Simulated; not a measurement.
Sn(eta1-allyl)H3 (C₃H₈Sn), 12 atoms. Hardware: 2 threads of AMD EPYC 9R14 on a shared host.

In the def2 sets Sn takes a core potential; there is no spin–orbit coupling. Correlated methods freeze 7 core orbitals; core or outer-core shells of Sn are correlated, in sets that lack core-valence functions.

**Question.** How many basis functions does each of these runs have, and roughly what does it cost? LDA (SPW92)/def2-TZVP, charge 0 singlet, energy, from earlier orbitals; PBE-D4/def2-TZVP, charge 0 singlet, energy and forces, from earlier orbitals; CCSD(T)/def2-SVP, charge 0 singlet, energy, from earlier orbitals; HF/STO-3G, charge 0 singlet, energy; PBE0-D4/def2-SVP, charge 0 singlet, energy with a search over starts; r2SCAN-D4/def2-SVP, charge 0 singlet, relaxation, 12 steps; PBE-D4/def2-SVP, charge 0 singlet, energy, from earlier orbitals; PBE0-D4/def2-TZVP, charge 0 singlet, energy, from earlier orbitals; r2SCAN-D4/def2-TZVP, charge 0 singlet, energy, from earlier orbitals; PBE-QIDH/def2-TZVP, charge 0 singlet, energy, from earlier orbitals; MP2/def2-TZVP, charge 0 singlet, energy, from earlier orbitals; r2SCANh-D4/def2-TZVP, charge 0 singlet, energy, from earlier orbitals.

**Answer.** Other jobs shared the machine, so times can vary by a factor of up to 3. A dash marks memory too small to be measured apart from the calling script's.

```csv
run,functions,fitting or Cholesky vectors,wall time,peak host memory (GiB)
"HF/STO-3G, charge 0 singlet, energy",50,678,0.35 s,–
"PBE-D4/def2-SVP, charge 0 singlet, energy, from earlier orbitals",108,1229,1 s,–
"LDA (SPW92)/def2-TZVP, charge 0 singlet, energy, from earlier orbitals",191,1280,1.1 s,–
"PBE0-D4/def2-SVP, charge 0 singlet, energy with a search over starts",108,1292,2.1 s,–
"PBE-D4/def2-TZVP, charge 0 singlet, energy and forces, from earlier orbitals",191,1280,2.2 s,–
"MP2/def2-TZVP, charge 0 singlet, energy, from earlier orbitals",191,1468,2.4 s,–
"PBE0-D4/def2-TZVP, charge 0 singlet, energy, from earlier orbitals",191,1353,2.5 s,–
"r2SCAN-D4/def2-TZVP, charge 0 singlet, energy, from earlier orbitals",191,1280,3.3 s,–
"r2SCANh-D4/def2-TZVP, charge 0 singlet, energy, from earlier orbitals",191,1295,3.6 s,–
"PBE-QIDH/def2-TZVP, charge 0 singlet, energy, from earlier orbitals",191,1468,4.6 s,–
"CCSD(T)/def2-SVP, charge 0 singlet, energy, from earlier orbitals",108,1195,9 s,0.6
"r2SCAN-D4/def2-SVP, charge 0 singlet, relaxation, 12 steps",108,1229,26 s,–
```
